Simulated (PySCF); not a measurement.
Spectra and structures to be paired. The calculation used TDDFT PBE0/def2-SVPD, vertical, gas phase, core orbitals frozen in the response in PySCF. Geometries: GFN2-xTB; one conformer of each isolated species. Triplets are in the Tamm–Dancoff approximation.

A. `C(S(=O)([O-])=O)[C+](C)C`
B. `C#CC=C=CCC=C`
C. `C#CCCC=C=C=C`
D. `FC1=CC=CC(F)=C1`
E. `CCCN(C)C`

Lowest singlet levels (six at most, fewer where fewer were computed) with oscillator strengths:

1. 3.52 eV (f 0.000); 4.82 eV (f 0.011); 4.87 eV (f 0.104); 5.17 eV (f 0.190); 5.81 eV (f 0.014); 6.02 eV (f 0.023); T1 3.29 eV
2. 5.47 eV (f 0.013); 6.26 eV (f 0.000); 7.14 eV (f 0.536); 7.24 eV (f 0.562); 7.27 eV (f 0.001); 7.40 eV (f 0.000); T1 4.17 eV
3. 5.24 eV (f 0.020); 5.41 eV (f 0.001); 5.64 eV (f 0.157); 5.64 eV (f 0.294); 6.28 eV (f 0.009); 6.39 eV (f 0.005); T1 3.62 eV
4. 4.16 eV (f 0.000); 5.24 eV (f 0.553); 5.66 eV (f 0.000); 5.78 eV (f 0.030); 5.78 eV (f 0.001); 6.46 eV (f 0.003); T1 2.70 eV
5. 5.85 eV (f 0.024); 6.38 eV (f 0.017); 6.52 eV (f 0.006); 7.01 eV (f 0.078); 7.22 eV (f 0.022); 7.40 eV (f 0.025); T1 5.65 eV

Question: Which spectrum belongs to which structure?

Answer: 1 = A, 2 = D, 3 = B, 4 = C, 5 = E.
- A: S1 at 3.52 eV, HOMO→LUMO (99%); Löwdin shares by element: HOMO oxygen 99%; LUMO carbon 46% or more, sulfur 11%, oxygen 9% or more (atoms not listed hold the other 34%); HOMO -8.15 and LUMO -3.20 eV; point group Cs, 1 of its 6 listed states under f = 0.0005.
- B: S1 at 5.24 eV, HOMO-1→LUMO (40%), HOMO→LUMO+1 (29%), HOMO-2→LUMO (13%); Löwdin shares by element: HOMO carbon 83% or more (atoms not listed hold the other 17%); LUMO carbon 72% or more (atoms not listed hold the other 28%); HOMO -6.98 and LUMO -0.76 eV.
- C: S1 at 4.16 eV, HOMO-1→LUMO (95%); Löwdin shares by element: HOMO carbon 82% or more (atoms not listed hold the other 18%); LUMO carbon 81% or more (atoms not listed hold the other 19%); HOMO -6.81 and LUMO -1.45 eV.
- D: S1 at 5.47 eV, HOMO→LUMO (68%), HOMO-1→LUMO+1 (31%); Löwdin shares by element: HOMO carbon 73% or more (atoms not listed hold the other 27%); LUMO carbon 67% or more (atoms not listed hold the other 33%); HOMO -7.48 and LUMO -0.74 eV; point group C2v, 2 of its 6 listed states under f = 0.0005.
- E: S1 at 5.85 eV, HOMO→LUMO (92%); Löwdin shares by element: HOMO nitrogen 57%, carbon 23% or more (atoms not listed hold the other 19%); LUMO carbon 41% or more (atoms not listed hold the other 59%); HOMO -6.13 and LUMO 0.81 eV.

Timing: 5 timed runs behind this (TDDFT PBE0/def2-SVPD; inputs of 12 to 19 atoms) took 30 to 44 s of wall time each (median 33 s), on one thread of AMD EPYC 9R14 or Arm Neoverse V2 (where recorded). Some hosts were shared with other jobs, which can slow a run.
